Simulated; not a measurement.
Total energies of SiHMe2(SiMe3) (C5H16Si2) from the program at HF/def2-TZVPD, gas phase (1 Eh = 27.2114 eV = 2625.5 kJ/mol). The reference geometry is relaxed at r2SCAN-D4/def2-SVP.

Cartesian coordinates in Å:
```
Si 0.384 -0.999 -0.993
H 1.809 -1.470 -1.104
C -0.709 -2.497 -0.615
H -0.639 -3.254 -1.415
H -1.768 -2.199 -0.527
H -0.417 -2.981 0.331
C -0.121 -0.243 -2.654
H 0.526 0.608 -2.922
H -1.161 0.122 -2.620
H -0.052 -0.986 -3.467
Si 0.225 0.600 0.728
C 1.304 2.101 0.329
C -1.576 1.161 0.884
C 0.780 -0.150 2.373
H 1.231 2.859 1.127
H 0.996 2.579 -0.615
H 2.366 1.819 0.231
H -1.942 1.614 -0.052
H -2.243 0.319 1.132
H -1.683 1.916 1.683
H 0.162 -1.021 2.649
H 1.829 -0.486 2.329
H 0.698 0.589 3.189
```

| state | geometry | energy (Eh) |
| --- | --- | --- |
| charge 0 singlet | reference | -776.66445 |
| charge -1 doublet | reference | -776.59573 |
| free Si atom (triplet) | – | -288.85087 |
| free H atom (doublet) | – | -0.49981 |
| free C atom (triplet) | – | -37.69253 |

(1) Work out the vertical electron affinity, to the doublet.

(2) What is the binding energy per atom against free atoms?

(1) E(charge 0 singlet) − E(charge -1 doublet) = -776.66445 − (-776.59573) = -0.06872 Eh = -1.87 eV; negative, so the extra electron isn't bound.

(2) Atoms: 2 × (-288.85087) + 16 × (-0.49981) + 5 × (-37.69253) = -774.16135 Eh. Binding: -774.16135 − (-776.66445) = 2.50310 Eh = 68.11 eV, or 2.96 eV for each of 23 atoms (no zero-point energy, no counterpoise term).

At HF/def2-TZVPD the highest occupied level of the charge -1 doublet lies above zero (up to 1.79 eV). By energy differences it is unbound by 1.87 eV (vertical, against the charge 0 singlet, at HF/def2-TZVPD) and held by the finite basis.

Run times: of two timed runs behind this (inputs of 23 atoms), the shorter took 8 s of wall time and the longer 55 s, on 4 threads of Arm Neoverse V2. Launch command: `dft run in.yaml --threads 4 --pin off --events-out ev --progress --plain --max-ram 8704MiB`. The hosts were shared, so the times are rough. The program was a development build.
